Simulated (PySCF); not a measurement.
SiFCl, SMILES F[Si]Cl (connectivity only; charge and spin as stated), neutral, multiplicity 1. Heavy atoms are numbered as in [Si:1]([F:2])[Cl:3].

Geometry optimised at PBE0-D3(BJ)/def2-TZVP.

Method: ωB97X/def2-TZVPD (PySCF).

Mulliken values depend strongly on the basis, most of all with diffuse functions as here. ESP charges are fitted to the potential on shells at 1.4 to 2.0 van der Waals radii. Atomic charges (e), one atom of each kind:

| atom | ESP fit | IAO | Mulliken | meta-Löwdin |
|---|---|---|---|---|
| Si1 | 0.23 | 0.83 | 0.39 | 0.77 |
| F2 | -0.14 | -0.52 | -0.18 | -0.48 |
| Cl3 | -0.10 | -0.31 | -0.22 | -0.28 |
